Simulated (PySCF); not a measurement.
Ions at one geometry of [Hf(NC)3]+

PySCF 2.14.0, RKS PBE0, Hf def2-SVP with ECP60, N def2-SVP, C def2-SVP; non-relativistic Hamiltonian with scalar-relativistic core potentials where named; density fitting; no spin-orbit coupling; singlets restricted, open shells unrestricted. The geometry is relaxed for charge +1, singlet, vacuum:

```xyz
7

Hf    0.0000    0.0000    0.6762
N     1.8366    0.0000   -0.0771
C     2.9293    0.0000   -0.5809
N    -0.9183    1.5906   -0.0771
C    -1.4647    2.5369   -0.5809
N    -0.9183   -1.5906   -0.0771
C    -1.4647   -2.5369   -0.5809
```

Energies count from the relaxed state; an electron taken off or put on is at rest in vacuum. Charges and spins are Mulliken's.

| state | energy (eV) | spin squared | charge on Hf1 (e) | spin on Hf1 (e) | dipole about the centre of mass (D) |
| --- | --- | --- | --- | --- | --- |
| charge +1, singlet, vacuum | 0.00 | 0.00 | 1.61 | 0.00 | 5.31 |
| charge 0, doublet, vacuum | -7.90 | 0.75 | 1.03 | 1.02 | 4.16 |

What does the state charge +2, doublet, vacuum give?

energy (eV) 15.67, spin squared 0.76, charge on Hf1 (e) 1.81, spin on Hf1 (e) -0.02, dipole about the centre of mass (D) 1.44.

With an electron taken off (doublet) the charges change, summed by element, by Hf +0.21 e, N +0.10 e, C +0.69 e. The vertical ionisation energy is 15.67 eV, against −ε(HOMO) = 13.87 eV of the relaxed state. The level lies 1.8 eV too high, as is usual for semilocal functionals and global hybrids, which keep a self-interaction error.

With an electron put on (doublet) the charges change, summed by element, by Hf -0.58 e, N +0.02 e, C -0.45 e. The vertical electron affinity is 7.90 eV, against −ε(LUMO) = 9.49 eV of the relaxed state.

Open shells may have lower solutions than those found.

Timing: 4 timed runs behind this (inputs of 7 atoms) took 3.3 to 67 s of wall time each, on 2 threads of Arm Neoverse V1. The hosts were shared with other jobs, which can slow a run.
